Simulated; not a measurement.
Spin polarisation of the 6d1 shell in Th+. Start: [Rn] 6d(up 0.5, down 0.5) 7s2; electrons of 6d are moved from spin down to spin up, other shells keep equal spins. All-electron calculation, scalar-relativistic Kohn-Sham, PBE, spin-polarised, spherical densities, finite nucleus; Fermi nuclear charge, rms radius of each element as measured or else 0.836 A^(1/3) + 0.57 fm. Program: a radial shooting solver on a logarithmic mesh with Libxc functionals.

\begin{tabular}{lrrrrr}
moment (Bohr magnetons) & E - E(0) (eV) & e(6d up) (eV) & e(6d down) (eV) & 7s down minus up (eV) & 6p down minus up (eV) \\ \hline
0 & 0.000 & -9.529 & -9.529 & 0.000 & 0.000 \\
0.25 & -0.009 & -9.596 & -9.459 & 0.108 & 0.100 \\
0.5 & -0.034 & -9.660 & -9.387 & 0.216 & 0.200 \\
0.75 & -0.077 & -9.722 & -9.312 & 0.324 & 0.300 \\
1 & -0.137 & -9.781 & -9.234 & 0.432 & 0.400 \\
\end{tabular}

At moment 1 the spin-polarisation energy is -0.137 eV and the 6d exchange splitting 0.547 eV, that is 0.547 eV per Bohr magneton; E = -I m^2/4 would give I = 0.547 eV.

Cost: 5 timed runs behind this needed 0.43 s of wall time each, on one thread (processor not recorded).
